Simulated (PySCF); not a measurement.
Ionisation energy of Pa⁷⁵⁺ by level of theory

Pa⁷⁵⁺ [Ne] 3s2 3p4 (3P) → Pa⁷⁶⁺ [Ne] 3s2 3p3 (4S), as a difference of total energies. Calculation: PySCF 2.14, in an even-tempered Gaussian basis (17 s from 25 bohr⁻², ratio 2.5; 13 p from 32 bohr⁻², ratio 2.5; 4 d from 130 bohr⁻², ratio 2.7; 4 f from 190 bohr⁻², ratio 2.7); scalar relativity by spin-free X2C-1e. Correlated levels: outer shells: 1s2 frozen; virtual orbitals above 40 to 60 times the deepest correlated orbital energy dropped. The calculations carry no spin-orbit coupling.

```csv
method,ionisation energy (eV)
UHF,10063.1
MP2 (outer shells),10064.4
SCS-MP2 (outer shells),10064.5
CCSD (outer shells),10064.5
CCSD(T) (outer shells),10064.5
```

Spin-orbit coupling is strong in these open shells (close to jj coupling). The scalar numbers leave it out and a first-order estimate fails, so it can dominate the gap to the real levels.

The ground level that NIST lists for one species does not belong to the high-spin term computed here, so part of any gap is the choice of state.

Breit and QED terms and the two-electron picture change are absent.

For comparison: 9790 ± 100 eV (theoretical estimate listed by NIST; NIST Atomic Spectra Database, ionization energies).
